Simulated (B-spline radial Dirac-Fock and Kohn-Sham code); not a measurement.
## Relativistic shifts of the levels of Np⁷⁺

System: Np⁷⁺, [Xe] 4f14 5d10 5f1 6s2 6p5.

Both columns are ΔSCF binding energies of the configuration average from an atomic code on a B-spline grid: non-relativistic Hartree-Fock with a point nucleus, and Dirac-Fock with a finite nucleus and the Coulomb interaction alone, averaged over the two j levels with weights 2j+1.

| shell | Hartree-Fock (eV) | Dirac-Fock (eV) | shift (eV) | shift (%) |
| --- | --- | --- | --- | --- |
| 1s | 103443.8 | 119532.6 | +16088.78 | +15.55 |
| 2s | 18200.5 | 22644.5 | +4443.99 | +24.42 |
| 2p | 17591.8 | 19120.7 | +1528.91 | +8.69 |
| 3s | 4734.9 | 5877.2 | +1142.23 | +24.12 |
| 3p | 4437.4 | 4873.5 | +436.10 | +9.83 |
| 3d | 3887.6 | 3853.9 | -33.68 | -0.87 |
| 4s | 1310.5 | 1619.4 | +308.85 | +23.57 |
| 4p | 1171.5 | 1282.5 | +110.98 | +9.47 |
| 4d | 914.4 | 899.1 | -15.29 | -1.67 |
| 4f | 556.3 | 513.7 | -42.56 | -7.65 |
| 5s | 374.2 | 447.8 | +73.67 | +19.69 |
| 5d | 215.0 | 206.8 | -8.22 | -3.82 |
| 5f | 105.3 | 95.61 | -9.66 | -9.17 |
| 6s | 124.5 | 141.5 | +17.03 | +13.68 |
| 6p | 104.3 | 108.4 | +4.07 | +3.91 |

Relativity binds 1s, 2s, 2p, 3s, 3p, 4s, 4p, 5s, 6s, 6p more strongly, among those listed most of all 2s in relative terms, and 3d, 4d, 4f, 5d, 5f more weakly, because the contracted s and p shells screen the nucleus better.

Values without a named source are computed, but for edge energies of neutral atoms, which are taken from tables.
